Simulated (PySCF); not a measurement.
Molfile (atoms numbered from 1):
```
C4H13NSi2
     RDKit          3D

 20 20  0  0  0  0  0  0  0  0999 V2000
    3.0808    0.4416    0.1866 Si  0  0  0  0  0  4  0  0  0  0  0  0
    1.3690   -0.9023   -0.5516 Si  0  0  0  0  0  4  0  0  0  0  0  0
   -0.0442   -0.4949    0.3435 N   0  0  0  0  0  0  0  0  0  0  0  0
   -1.2832   -1.2155    0.1574 C   0  0  0  0  0  0  0  0  0  0  0  0
   -2.1710   -0.2932   -0.6976 C   0  0  0  0  0  0  0  0  0  0  0  0
   -1.5913    1.1114   -0.4535 C   0  0  0  0  0  0  0  0  0  0  0  0
   -0.4684    0.8679    0.5681 C   0  0  0  0  0  0  0  0  0  0  0  0
    3.2072    1.6816   -0.5910 H   0  0  0  0  0  0  0  0  0  0  0  0
    2.9878    0.8718    1.5848 H   0  0  0  0  0  0  0  0  0  0  0  0
    4.3646   -0.2491    0.0480 H   0  0  0  0  0  0  0  0  0  0  0  0
    1.2067   -0.8281   -2.0244 H   0  0  0  0  0  0  0  0  0  0  0  0
    1.5274   -2.3363   -0.2692 H   0  0  0  0  0  0  0  0  0  0  0  0
   -1.1083   -2.1841   -0.3057 H   0  0  0  0  0  0  0  0  0  0  0  0
   -1.7477   -1.3761    1.1392 H   0  0  0  0  0  0  0  0  0  0  0  0
   -2.0949   -0.5661   -1.7494 H   0  0  0  0  0  0  0  0  0  0  0  0
   -3.2164   -0.3642   -0.4020 H   0  0  0  0  0  0  0  0  0  0  0  0
   -2.3369    1.8093   -0.0767 H   0  0  0  0  0  0  0  0  0  0  0  0
   -1.1740    1.5203   -1.3734 H   0  0  0  0  0  0  0  0  0  0  0  0
   -0.8711    0.9476    1.5866 H   0  0  0  0  0  0  0  0  0  0  0  0
    0.3588    1.5693    0.4674 H   0  0  0  0  0  0  0  0  0  0  0  0
  1  2  1  0
  2  3  1  0
  3  4  1  0
  4  5  1  0
  5  6  1  0
  6  7  1  0
  7  3  1  0
  1  8  1  0
  1  9  1  0
  1 10  1  0
  2 11  1  0
  2 12  1  0
  4 13  1  0
  4 14  1  0
  5 15  1  0
  5 16  1  0
  6 17  1  0
  6 18  1  0
  7 19  1  0
  7 20  1  0
M  END
```

Geometry: GFN2-xTB; GIAO shifts from PySCF, gas phase, non-relativistic, averaged over equivalent atoms.

At OLYP/MINI (56 basis functions, 8.9 s wall time on 1 thread of an Arm Neoverse V2, shared host):
```json
{"atoms": "Si2", "δ (ppm)": "-88.4"}
{"atoms": "Si1", "δ (ppm)": "-161.7"}
{"atoms": "N3", "δ (ppm)": "-30.1"}
{"atoms": "C4/C7", "δ (ppm)": "51.8"}
{"atoms": "C5/C6", "δ (ppm)": "24.5"}
{"atoms": "H11/H12", "δ (ppm)": "3.01"}
{"atoms": "H13/H14/H19/H20", "δ (ppm)": "1.74"}
{"atoms": "H8/H9/H10", "δ (ppm)": "1.69"}
{"atoms": "H15/H16/H17/H18", "δ (ppm)": "1.51"}
```

Chemical shifts δ = σref − σ; ²⁹Si (σref 605.73) and ¹³C (σref 218.38) and ¹H (σref 30.70) vs TMS; ¹⁵N (σref 291.06) vs NH3, all at this level.

Q: What do these become at PBE0/pcSseg-1?

A: 
```json
{"atoms": "Si2", "δ at PBE0/pcSseg-1": "-46.7", "change": "+41.7"}
{"atoms": "Si1", "δ at PBE0/pcSseg-1": "-122.4", "change": "+39.3"}
{"atoms": "N3", "δ at PBE0/pcSseg-1": "41.1", "change": "+71.2"}
{"atoms": "C4/C7", "δ at PBE0/pcSseg-1": "54.8", "change": "+3.0"}
{"atoms": "C5/C6", "δ at PBE0/pcSseg-1": "27.3", "change": "+2.8"}
{"atoms": "H11/H12", "δ at PBE0/pcSseg-1": "5.05", "change": "+2.04"}
{"atoms": "H13/H14/H19/H20", "δ at PBE0/pcSseg-1": "2.97", "change": "+1.23"}
{"atoms": "H8/H9/H10", "δ at PBE0/pcSseg-1": "3.42", "change": "+1.73"}
{"atoms": "H15/H16/H17/H18", "δ at PBE0/pcSseg-1": "1.66", "change": "+0.15"}
```

References, each an isolated molecule treated in the same way: ²⁹Si (349.16 ppm), ¹³C (186.93 ppm), ¹H (31.72 ppm) against TMS; ¹⁵N (267.73 ppm) against NH3.

The largest change is at N3 (nitrogen bonded to 2 C, Si, in a 5-membered ring). Cost: 198 basis functions, 70 s wall time on 1 thread of an x86-64 server CPU, shared host.

Experimental scales use liquid or dissolved standards, which lie at an offset from isolated NH3 (liquid NH3: subtract about 20 ppm).
